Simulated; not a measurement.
Values are calculated unless marked as measured or tabulated.
Q: All-electron atom: the radon ion Rn6+ in [Hg]. Code: a radial shooting solver on a logarithmic mesh with Libxc functionals. Model: scalar-relativistic Kohn-Sham, BLYP, spin-unpolarised, spherical densities, point nucleus. Some entries of the table are withheld. Estimate them.

| orbital | occ. | eigenvalue (Ry) | <r^2> (bohr^2) |
|---|---|---|---|
| 1s | 2 | -7256.780 | 0.0003147 |
| 2s | 2 | (1) | 0.004746 |
| 2p | 6 | -1124.440 | 0.004118 |
| 3s | 2 | -329.0456 | 0.03045 |
| 3p | 6 | -272.1663 | 0.03196 |
| 3d | 10 | (2) | 0.02651 |
| 4s | 2 | (3) | 0.1434 |
| 4p | 6 | (4) | 0.1654 |
| 4d | 10 | -43.35852 | 0.1831 |
| 4f | 14 | -21.11454 | 0.1960 |
| 5s | 2 | -19.96486 | 0.6582 |
| 5p | 6 | -14.51210 | 0.8450 |
| 5d | 10 | -8.46210 | 1.267 |
| 6s | 2 | (5) | 3.153 |
| 6p | 0 | -4.88385 | 4.332 |
| 7s | 0 | -3.07039 | 10.92 |

A: 
(1) 2s eigenvalue (Ry): -1325.703
(2) 3d eigenvalue (Ry): -217.8019
(3) 4s eigenvalue (Ry): -82.38162
(4) 4p eigenvalue (Ry): -63.76608
(5) 6s eigenvalue (Ry): -6.26528

Cost: the run behind this took 0.18 s (wall time) on one thread (processor not recorded).
